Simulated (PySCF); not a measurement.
B(H)(Me)(NH2) (CH₆BN), SMILES CBN. Atoms are numbered in the order given.

```xyz
9

B     -0.5318    -0.0862     0.0000
H     -1.7353    -0.1901     0.0000
C      0.1665     1.3235     0.0000
H     -0.1519     1.9124    -0.8763
H     -0.1519     1.9124     0.8763
H      1.2671     1.2862     0.0000
N      0.2048    -1.2762     0.0000
H     -0.2216    -2.1961     0.0000
H      1.2202    -1.3009     0.0000
```

Geometry: PBE-D3(BJ)/def2-TZVP. One conformer was computed; it need not be the lowest.

Computed with HF/def2-TZVPD (PySCF).

ESP charges are fitted to the potential on shells at 1.4 to 2.0 van der Waals radii. Atomic charges (e):

```
atom    IAO  ESP fit  meta-Löwdin
----  -----  -------  -----------
B1     0.27     0.79         0.19
H2    -0.04    -0.21        -0.04
C3    -0.54    -0.74        -0.42
H4     0.13     0.15         0.11
H5     0.13     0.15         0.11
H6     0.11     0.17         0.08
N7    -0.60    -1.19        -0.49
H8     0.27     0.43         0.23
H9     0.26     0.44         0.23
```
